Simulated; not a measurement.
All numbers were calculated with an electronic-structure code.

C3H8InN (`C/C=[N]\[InH][CH3]`). Total charge 0; spin multiplicity 1. In: def2 effective core potential. The geometry is a stationary point of PBE0-D4/def2-TZVP. It is one conformer, not always the lowest.

```xyz
13

C     1.187   -0.361   -1.978
C     1.007    0.930   -1.233
N     0.646    1.097   -0.049
In    0.088   -0.004    1.574
C    -2.031   -0.235    1.817
H     2.216   -0.448   -2.342
H     0.958   -1.218   -1.340
H     0.538   -0.384   -2.860
H     1.235    1.821   -1.850
H     1.360   -0.356    2.676
H    -2.356    0.197    2.764
H    -2.292   -1.295    1.823
H    -2.556    0.255    0.998
```

Problem. What is the dipole moment at B3LYP/def2-TZVPP? (Best estimate.)

Solution. The calculation gave: 1.63 D, with components (-0.44, -1.36, -0.78) D in this frame, pointing from negative to positive charge.

Problem. And with PBE, r2SCAN, ωB97M-V? (Estimate.)

Solution. The calculation gave: PBE 1.57 D, r2SCAN 1.63 D, ωB97M-V 1.67 D.

Problem. Give the Mulliken charges with B3LYP, PBE, r2SCAN in def2-TZVPP. (Estimate.)

Solution. The calculation gave: 
```json
{"atom": "C1", "B3LYP": "-0.15", "PBE": "-0.14", "r2SCAN": "-0.05"}
{"atom": "C2", "B3LYP": "-0.05", "PBE": "-0.05", "r2SCAN": "0.05"}
{"atom": "N3", "B3LYP": "-0.36", "PBE": "-0.29", "r2SCAN": "-0.42"}
{"atom": "In4", "B3LYP": "0.66", "PBE": "0.57", "r2SCAN": "0.63"}
{"atom": "C5", "B3LYP": "-0.58", "PBE": "-0.57", "r2SCAN": "-0.48"}
{"atom": "H6", "B3LYP": "0.08", "PBE": "0.08", "r2SCAN": "0.05"}
{"atom": "H7", "B3LYP": "0.05", "PBE": "0.06", "r2SCAN": "0.03"}
{"atom": "H8", "B3LYP": "0.08", "PBE": "0.08", "r2SCAN": "0.05"}
{"atom": "H9", "B3LYP": "0.06", "PBE": "0.05", "r2SCAN": "0.02"}
{"atom": "H10", "B3LYP": "-0.14", "PBE": "-0.13", "r2SCAN": "-0.14"}
{"atom": "H11", "B3LYP": "0.11", "PBE": "0.11", "r2SCAN": "0.09"}
{"atom": "H12", "B3LYP": "0.10", "PBE": "0.11", "r2SCAN": "0.08"}
{"atom": "H13", "B3LYP": "0.12", "PBE": "0.12", "r2SCAN": "0.09"}
```

B3LYP here is the variant with VWN-RPA as its local correlation; programs differ in this.

Wall times of runs on this molecule (13 atoms): PBE0-D4/def2-TZVPP single point, 2.6 s; B97M-V/def2-TZVPP single point, 6 s; wB97M-V/def2-TZVPP single point, 8.5 s; PBE0-D4/def2-TZVP relaxation, 91 s; PBE0-D4/def2-TZVP vibrational analysis, 2.6 min. They ran on 4 threads of Intel Xeon 6975P-C. The hosts were shared with other jobs. The program was a development build.
